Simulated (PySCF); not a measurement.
Compound: C6H4INO2.
Atom-mapped SMILES: `[O:1]=[N+:2]([O-:3])[c:4]1[cH:5][cH:6][cH:7][c:8]([I:9])[cH:10]1` (hydrogens: H11 on C5; H12 on C6; H13 on C7; H14 on C10)

Method used: PBE0-D3(BJ)/def2-SVP geometry optimisation, gas phase, def2 core potentials past Kr (PySCF 2.14.0).

Problem. What internal coordinates does the optimisation give?

Solution. 
```csv
bond,length (pm)
"O1=N2, N2–O3",121.0
N2–C4,147.2
C4–C5,139.0
C5–C6,139.1
C6–C7,139.5
C7–C8,139.7
C8–I9,209.8
C8–C10,139.2
C4–C10,139.1
C5–H11,109.0
C6–H12,109.2
C7–H13,109.1
C10–H14,109.0
```

Bonds in one row agree within 1 pm and their mean is given. A selection of angles:
```csv
angle,degrees
O1–N2–O3,125.4
O1–N2–C4,117.2
N2–C4–C5,118.9
N2–C4–C10,118.3
C5–C4–C10,122.8
C4–C5–C6,118.2
C5–C6–C7,120.6
C6–C7–C8,119.7
C7–C8–I9,119.7
C7–C8–C10,120.7
I9–C8–C10,119.5
C4–C10–C8,117.9
```

Torsions: O1–N2–C4–C5 -2° (synperiplanar). The mirror-image conformer, all signs reversed, is as good.

Of the pairs four or more bonds apart, O3···H14 is among the closest relative to their van der Waals radii: 2.36 Å, 87 % of the sum of Bondi's values. The 6-membered ring C4–C5–C6–C7–C8–C10 has internal angles of 117.9° to 122.8°; it is planar, 0.00 Å rms from its mean plane, widest ring torsion 0°. The 10 heavy atoms lie in one plane (0.017 Å rms). N2 (nitro nitrogen) is planar (angles 125.4°, 117.4° and 117.2°, sum 360.0°, 0.00 Å off the plane of its three neighbours).

Point group: near Cs, missed by 0.08 Å at most; the miss may be what the optimiser left on a soft mode. Not checked by PBE0-D3(BJ)/def2-SVP frequencies.

Run time: the PBE0-D3(BJ)/def2-SVP geometry optimisation behind this (14 atoms in its input) took 2.5 min of wall time on one thread of Arm Neoverse V2, with a peak memory of 0.73 GiB. The host was shared with other jobs, which can slow a run.
